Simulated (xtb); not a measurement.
C3H9SeSi, charge -1, quintet, at a GFN2-xTB geometry of the parent state (a state made from the parent by changing its charge; the spin is typed, not shown lowest); GFN1-xTB run with xtb 6.7.1.

Input for xtb:
```
$ xtb mol.xyz --gfn 1 --chrg -1 --uhf 4 --json

# file mol.xyz
14

C     -0.77180922     1.32235238    -1.69682525
Si    -0.17134607    -0.17478338    -0.66996547
C      1.29729899    -0.92123172    -1.64069152
C     -1.57418854    -1.47085701    -0.76290977
Se     0.35722148     0.36438758     1.39674088
H     -1.02854891     1.03855189    -2.71440019
H     -1.64817593     1.76962183    -1.23853508
H     -0.00077427     2.08494746    -1.74212742
H      1.66046526    -1.81801787    -1.14877354
H      1.01906987    -1.18173069    -2.65884947
H      2.12079845    -0.21552517    -1.68457037
H     -1.82259483    -1.72564766    -1.79018422
H     -2.47090046    -1.09441245    -0.28093915
H     -1.28383199    -2.38157951    -0.24873466
```

**Question.** What does xtb print? Leave out banner, timings and long lists.

**Answer.** 
```
   ID    Z sym.   atoms
    1    6 C      1, 3, 4
    2   14 Si     2
    3   34 Se     5
    4    1 H      6-14

           -------------------------------------------------
          |                Calculation Setup                |
           -------------------------------------------------

           -------------------------------------------------
          |                 G F N 1 - x T B                 |
           -------------------------------------------------

          ...................................................
          :                      SETUP                      :
          :.................................................:
          :  # basis functions                  50          :
          :  # atomic orbitals                  48          :
          :  # shells                           30          :
          :  # electrons                        32          :
          :  # halogen bonds                     0          :
          :  max. iterations                   250          :
          :  Hamiltonian                  GFN1-xTB          :
          :  restarted?                      false          :
          :  GBSA solvation                  false          :
          :  PC potential                    false          :
          :  electronic temp.          300.0000000     K    :
          :  accuracy                    1.0000000          :
          :  -> integral cutoff          0.2500000E+02      :
          :  -> integral neglect         0.1000000E-07      :
          :  -> SCF convergence          0.1000000E-05 Eh   :
          :  -> wf. convergence          0.2000000E-04 e    :
          :  Broyden damping             0.4000000          :
          :  net charge                         -1          :
          :  unpaired electrons                  4          :
          ...................................................

 iter      E             dE          RMSdq      gap      omega  full diag
   1    -15.6927718 -0.156928E+02  0.865E+00    0.00       0.0  T
   2    -15.5271004  0.165671E+00  0.772E+00    0.00       1.0  T
   3    -15.6737507 -0.146650E+00  0.557E+00    0.00       1.0  T
   4    -16.1539639 -0.480213E+00  0.238E+00    0.03       1.0  T
   5    -16.3650102 -0.211046E+00  0.937E-01    0.00       1.0  T
   6    -16.2526380  0.112372E+00  0.159E+00    0.00       1.0  T
   7    -16.3676045 -0.114967E+00  0.465E-01    0.00       1.0  T
   8    -16.3663113  0.129323E-02  0.400E-01    0.00       1.0  T
   9    -16.3678085 -0.149721E-02  0.248E-01    0.00       1.0  T
  10    -16.3677863  0.221732E-04  0.254E-01    0.00       1.0  T
  11    -16.3687198 -0.933493E-03  0.162E-01    0.00       1.0  T
  12    -16.3688816 -0.161770E-03  0.122E-01    0.00       1.0  T
  13    -16.3689230 -0.413901E-04  0.118E-01    0.00       1.0  T
  14    -16.3689181  0.484161E-05  0.118E-01    0.00       1.0  T
  15    -16.3692481 -0.329951E-03  0.129E-01    0.00       1.0  T
  16    -16.3688137  0.434385E-03  0.136E-01    0.00       1.0  T
  17    -16.3663572  0.245647E-02  0.994E-01    0.00       1.0  T
  18    -16.3662820  0.752616E-04  0.101E+00    0.00       1.0  T
  19    -16.3668443 -0.562325E-03  0.864E-01    0.00       1.0  T
  20    -16.3687494 -0.190511E-02  0.166E-01    0.00       1.0  T
  21    -16.3698241 -0.107471E-02  0.183E-01    0.00       1.0  T
  22    -16.3697230  0.101092E-03  0.175E-01    0.00       1.0  T
  23    -16.3705839 -0.860851E-03  0.240E-01    0.00       1.0  T
  24    -16.3697868  0.797054E-03  0.182E-01    0.00       1.0  T
  25    -16.3713384 -0.155165E-02  0.286E-01    0.00       1.0  T
  26    -16.3699275  0.141093E-02  0.194E-01    0.00       1.0  T
  27    -16.3719676 -0.204012E-02  0.319E-01    0.00       1.0  T
  28    -16.3701926  0.177503E-02  0.214E-01    0.00       1.0  T
  29    -16.3723688 -0.217624E-02  0.337E-01    0.00       1.0  T
  30    -16.3705958  0.177301E-02  0.242E-01    0.00       1.0  T
[...]
 220     -5.2011100  0.215738E+03  0.365E+01    0.05       1.0  T
 221   -206.0315275 -0.200830E+03  0.305E+01    6.27       1.0  T
 222   -218.3485858 -0.123171E+02  0.272E+01    5.30       1.0  T
 223   -230.1849035 -0.118363E+02  0.245E+01    1.76       1.0  T
 224   -228.9819380  0.120297E+01  0.122E+01    0.38       1.0  T
 225   -220.2685062  0.871343E+01  0.179E+01    0.48       1.0  T
 226     -9.0015966  0.211267E+03  0.328E+01    0.30       1.0  T
 227    -81.0882639 -0.720867E+02  0.473E+01    3.21       1.0  T
 228   -218.7077927 -0.137620E+03  0.233E+01    2.69       1.0  T
 229   -231.4329129 -0.127251E+02  0.796E+00    0.11       1.0  T
 230   -230.2310175  0.120190E+01  0.106E+01    0.07       1.0  T
 231   -230.3758033 -0.144786E+00  0.175E+01    1.43       1.0  T
 232   -219.5822982  0.107935E+02  0.227E+01    1.16       1.0  T
 233   -218.2476580  0.133464E+01  0.175E+01    1.24       1.0  T
 234   -230.5253433 -0.122777E+02  0.122E+01    1.82       1.0  T
 235   -219.6621914  0.108632E+02  0.198E+01    1.04       1.0  T
 236   -221.5845180 -0.192233E+01  0.126E+01    0.37       1.0  T
 237   -226.1965037 -0.461199E+01  0.130E+01    0.50       1.0  T
 238   -231.4065424 -0.521004E+01  0.612E+00    1.35       1.0  T
 239   -232.1684357 -0.761893E+00  0.469E+00    1.12       1.0  T
 240   -231.4210872  0.747349E+00  0.109E+01    0.98       1.0  T
 241   -229.6805790  0.174051E+01  0.859E+00    0.32       1.0  T
 242   -225.3053431  0.437524E+01  0.140E+01    0.41       1.0  T
 243   -218.3208808  0.698446E+01  0.160E+01    1.54       1.0  T
 244   -223.4492578 -0.512838E+01  0.162E+01    0.68       1.0  T
 245   -227.0127044 -0.356345E+01  0.814E+00    0.27       1.0  T
 246   -219.3248253  0.768788E+01  0.254E+01    1.42       1.0  T
 247   -230.5015340 -0.111767E+02  0.186E+01    1.93       1.0  T
 248   -222.6971008  0.780443E+01  0.198E+01    0.64       1.0  T
 249   -221.6814259  0.101567E+01  0.947E+00    0.40       1.0  T
 250   -230.9555844 -0.927416E+01  0.128E+01    1.93       1.0  T

   *** convergence criteria cannot be satisfied within 250 iterations ***

         #    Occupation            Energy/Eh            Energy/eV
      -------------------------------------------------------------
         1        2.0000          -92.4272073           -2515.0723
       ...           ...                  ...                  ...
        12        2.0000           -1.1816278             -32.1537
        13        2.0000           -1.1707122             -31.8567
        14        2.0000           -1.1126185             -30.2759
        15        1.0000           -1.0861454             -29.5555
        16        1.0000           -1.0430504             -28.3828
        17        1.0000           -0.8468330             -23.0435
        18        1.0000           -0.8448901             -22.9906 (HOMO)
        19                         -0.7739636             -21.0606 (LUMO)
        20                         -0.7295604             -19.8523
        21                         -0.7209917             -19.6192
        22                         -0.4841672             -13.1749
ERROR STOP

Error termination. Backtrace:
        23                         -0.3600644              -9.7979
       ...                                ...                  ...
        48                         21.0159946             571.8743
      -------------------------------------------------------------
                  HL-Gap            0.0709265 Eh            1.9300 eV
             Fermi-level           -0.9544044 Eh          -25.9707 eV

########################################################################
[ERROR] Program stopped due to fatal error
-3- Single point calculation terminated
-2- xtb_calculator_singlepoint: Electronic structure method terminated
-1- scf: Self consistent charge iterator did not converge
########################################################################

abnormal termination of xtb
```

The run did not converge; its last values are not results.
